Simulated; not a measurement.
Os3+, 73 electrons, occupied as [Kr] 4d10 4f14 5s2 5p5.75 5d5 6p0.25 (fractional occupations, a model configuration).

Method: scalar-relativistic Kohn-Sham, SCAN, spin-polarised, spherical densities, finite nucleus; open shells are filled with parallel spins first (spin-orbit coupling, left out, can overturn this in heavy ions); meta-GGA in the generalised Kohn-Sham scheme; Fermi nuclear charge, rms radius 5.4126 fm; computed with a radial shooting solver on a logarithmic mesh with Libxc functionals.

Energy parts (eV):
part                       energy
total                  -469422.41
kinetic                 520121.63
electron-nucleus      -1160878.64
Hartree                 180552.75
exchange-correlation     -9218.16

Orbitals (lengths in bohr, moments of r in powers of bohr; r(max) is where P^2 peaks; r(90%) holds 90 % of the orbital's charge):
orbital,occ.,eigenvalue (eV),<1/r>,r(max),<r^2>,r(90%)
1s up,1,-73972.61,90.43,0.01103,0.0004336,0.0323
1s down,1,-73972.57,90.43,0.01103,0.0004336,0.0323
2s up,1,-12937.50,21.19,0.06334,0.006637,0.116
2s down,1,-12937.24,21.19,0.06334,0.006637,0.116
2p up,3,-11267.13,19.06,0.05219,0.005532,0.110
2p down,3,-11266.86,19.06,0.05219,0.005532,0.110
3s up,1,-3047.827,7.859,0.1785,0.04290,0.284
3s down,1,-3047.725,7.859,0.1785,0.04290,0.284
3p up,3,-2554.360,7.217,0.1772,0.04384,0.291
3p down,3,-2554.225,7.217,0.1772,0.04384,0.291
3d up,5,-2001.911,6.800,0.1446,0.03642,0.274
3d down,5,-2001.660,6.800,0.1446,0.03642,0.274
4s up,1,-674.9689,3.343,0.4049,0.2102,0.619
4s down,1,-674.4789,3.342,0.4051,0.2102,0.619
4p up,3,-512.3517,3.033,0.4250,0.2395,0.666
4p down,3,-511.8932,3.033,0.4251,0.2394,0.666
4d up,5,-309.7221,2.706,0.4346,0.2769,0.732
4d down,5,-309.1779,2.707,0.4348,0.2762,0.731
4f up,7,-85.5644,2.238,0.4062,0.3838,0.911
4f down,7,-84.7311,2.249,0.4060,0.3750,0.899
5s up,1,-127.4452,1.326,0.9143,1.142,1.45
5s down,1,-123.2958,1.345,0.9067,1.116,1.43
5p up,3,-86.1246,1.131,1.034,1.520,1.68
5p down,2.75,-81.2036,1.149,1.024,1.485,1.66
5d up,5,-38.2341,0.8182,1.306,2.851,2.37
6p up,0.25,-22.8777,0.4374,2.645,9.467,4.16

The highest occupied level is 6p up at -22.878 eV. Spin moment in Bohr magnetons: 5.5. The spin density at the nucleus is -32.15 e/bohr^3 (1s -0.78, 2s -0.74, 3s 0.81, 4s 5.59, 5s -37.03).

Empty levels of this run are not shown, since the potential may be unsettled where no density lies.

Cost: the run behind this took 0.35 s (wall time) on one thread (processor not recorded).
